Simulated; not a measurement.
Reaction: CH3N (SMILES C=N) → CH2N (SMILES C=[N], doublet) + H (doublet) (the H-N bond breaks)
Each species at its own B3LYP-D3(BJ)/def2-TZVP minimum.

Wanted: bond dissociation energy (enthalpy at 298 K, B3LYP-D3(BJ) rigid-rotor harmonic-oscillator terms), in kcal/mol. Radicals and triplets start from unrestricted determinants; spin-orbit coupling is neglected. CBS(X,Y): correlation extrapolated as X^-3, Hartree-Fock from the larger set (Q,5: extrapolated as (X+1)exp(-9√X)). A bracket is a step between two methods taken in the basis named. The functionals are non-relativistic, so their misses hold any scalar relativity. Double hybrids freeze cores in their MP2 part. '+ core + X2C': CCSD(T) terms for core correlation (cc-pwCVTZ) and scalar relativity (cc-pVTZ-DK). For partners of very few electrons the exact lower level stands in for a higher one. The UHF reference of CH2N (C=[N], doublet) is spin-contaminated (<S^2> up to 0.18 over the pure value in the sets run).

From measured enthalpies of formation at 298 K: 87.9 kcal/mol (Active Thermochemical Tables 1.112 (ions: stationary electron), as tabulated in the package chemicals). The calculations leave out spin-orbit terms.

Task: What does PBE/def2-TZVPD give here, and how do the other levels compare?

Result: PBE gives 84.4 kcal/mol, 3.5 kcal/mol below it. Errors of the others: B3LYP/def2-TZVPD -3.0; PBE0/def2-TZVPD -4.0; wB97M-V/def2-TZVPD -0.9; B2PLYP/def2-TZVPD -2.5; CCSD(T)/CBS(cc-pVQZ,cc-pV5Z) + core + X2C 0.6; CCSD(T)/CBS(cc-pVQZ,cc-pV5Z) + [CCSDT(Q) - CCSD(T)]/cc-pVTZ + [CCSDTQ - CCSDT(Q)]/cc-pVDZ + core + X2C 0.0 kcal/mol. Nearer than PBE: B3LYP/def2-TZVPD, wB97M-V/def2-TZVPD, B2PLYP/def2-TZVPD, CCSD(T)/CBS(cc-pVQZ,cc-pV5Z) + core + X2C, CCSD(T)/CBS(cc-pVQZ,cc-pV5Z) + [CCSDT(Q) - CCSD(T)]/cc-pVTZ + [CCSDTQ - CCSDT(Q)]/cc-pVDZ + core + X2C.
